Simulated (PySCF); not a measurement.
A GIAO shielding run with PySCF 2.14.0 with density-fitted response routines (density fitting, non-relativistic, gas phase) on SMILES C[SiH2]N([SiH3])[SiH2]CCC#N, C$_{4}$H$_{14}$N$_{2}$Si$_{3}$:

```
$ OMP_NUM_THREADS=1 python probes_run.py task.json out

{"job": {"kind": "nmr", "xc": "PBE0", "basis": "pcSseg-1"}, "charge": 0, "multiplicity": 1}
C     -3.231988     1.175369     0.629657
Si    -2.170385    -0.343733     1.001571
N     -0.738467    -0.382372    -0.008938
Si    -0.718429     0.518282    -1.509934
Si     0.467552    -1.573209     0.389347
C      2.203960    -0.986651    -0.118144
C      2.509851     0.424163     0.390615
C      3.813374     0.847780    -0.046957
N      4.853856     1.152755    -0.411644
H     -3.589639     1.177664    -0.394837
H     -4.100104     1.188774     1.281105
H     -2.685102     2.098957     0.790924
H     -1.711749    -0.301547     2.393865
H     -2.935460    -1.575486     0.764230
H     -0.679809     1.945925    -1.173801
H      0.475646     0.144620    -2.263527
H     -1.910209     0.205003    -2.300242
H      0.185550    -2.850904    -0.274894
H      0.448471    -1.729088     1.847048
H      2.318654    -1.007359    -1.201677
H      2.944116    -1.680552     0.281814
H      1.765735     1.128114     0.006858
H      2.479825     0.450477     1.483512
```

Hardware: 1 thread of an Intel Xeon, shared host. The job also computes population analyses, field gradients.

(1) How large is the calculation?

(2) How long does it take, and how much memory does it need?

## Answers

(1) 94 electrons, 244 basis functions and 1327 auxiliary functions.

(2) 120 s of wall time, with 15 SCF cycles and 5 response iterations; peak memory 1.1 GiB. Times on a shared host scatter by some tens of per cent.
